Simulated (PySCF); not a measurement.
Pm(CN)3 at several levels of theory

Computed with PySCF 2.14.0 (density fitting, no spin-orbit coupling) at the geometry relaxed with PBE:

```xyz
7
Pm(CN)3 (singlet in the valence; each metal's 4f electrons, 4 of them, lie in its core potential, out of spins and levels)
Pm    0.0000    0.0000    0.3689
C     2.3372    0.0000   -0.1861
N     3.5057    0.0000   -0.3576
C    -1.1686    2.0241   -0.1861
N    -1.7528    3.0361   -0.3576
C    -1.1686   -2.0241   -0.1861
N    -1.7529   -3.0360   -0.3576
```

```csv
level,basis,state,HOMO (eV),gap (eV),charge on Pm1 (e),population of f-type functions on Pm1 (polarisation alone where 4f lies in the core),dipole about the centre of mass (D),largest force component (eV/Å)
PBE,"Pm lcecp-1-SVP with ECP50, C def2-SVP, N def2-SVP",singlet,-8.01,3.70,1.23,0.04,4.77,0.01
CAM-B3LYP,the same,singlet,-11.07,8.21,1.40,0.04,5.17,2.31
HF,the same,singlet,-12.71,11.41,1.86,0.05,5.65,5.45
B3LYP,the same,singlet,-9.38,5.43,1.34,0.04,5.01,1.52
PBE,"Pm lcecp-1-TZVP with ECP50, C def2-TZVP, N def2-TZVP",singlet,-8.20,3.77,1.61,0.04,4.89,0.87
```

In the lcecp rows the 4f levels are missing from HOMO and gap, and the state counts the valence alone.

Charges are Mulliken's, which hang on the basis. The relaxation used the grid (50, 194), these runs (75, 302) or, all-electron (x2c bases, spin-free X2C Hamiltonian), (99, 590).

What does wB97X with Pm lcecp-1-SVP with ECP50, C def2-SVP, N def2-SVP give here?

state singlet, HOMO (eV) -12.19, gap (eV) 10.58, charge on Pm1 (e) 1.48, population of f-type functions on Pm1 (polarisation alone where 4f lies in the core) 0.05, dipole about the centre of mass (D) 5.29, largest force component (eV/Å) 2.18. Time: 8.6 s on 2 threads of Arm Neoverse V1 (shared host), from an already converged density.

In the first row's basis the gap widens with exact exchange: 3.7 eV for PBE (none); 5.4 eV for B3LYP (a fixed share); 8.2 to 11.4 eV for CAM-B3LYP, wB97X, Hartree–Fock (rising or full at long range).

An lcecp potential fixes the number of 4f electrons, so in runs with it no electron can move into or out of that shell.
